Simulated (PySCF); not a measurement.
## Dipole polarisabilities along group 16, charge +1

Calculated with PySCF 2.14 for the ground configurations, without spin-orbit coupling: coupled response for Hartree-Fock and DFT. Mean α in bohr³, C₆ of like pairs in atomic units.

| species | α UHF | α PBE | α PBE0 | C₆ UHF | C₆ PBE | C₆ PBE0 |
| --- | --- | --- | --- | --- | --- | --- |
| O⁺ [He] 2s2 2p3 (aug-cc-pCVTZ-DK with one added diffuse shell each of s, p, d, f type, spin-free X2C) | 2.635 | 2.689 | 2.640 | 4.991 | 5.323 | 5.165 |
| S⁺ [Ne] 3s2 3p3 (aug-cc-pCVTZ-DK with one added diffuse shell each of s, p, d, f type, spin-free X2C) | 10.89 | 10.99 | 10.86 | 53.65 | 54.26 | 53.42 |
| Te⁺ [Kr] 4d10 5s2 5p3 (aug-cc-pwCVTZ-DK3 with one added diffuse shell each of s, p, d, f type, spin-free X2C) | 22.38 | 22.57 | 22.23 | 191.8 | 192.5 | 189.4 |
| Po⁺ [Xe] 4f14 5d10 6s2 6p3 (aug-cc-pwCVTZ-DK3 with one added diffuse shell each of s, d, f type, spin-free X2C) | 25.08 | n/a | n/a | 245.0 | n/a | n/a |

The values depend on the diffuse functions of the basis.
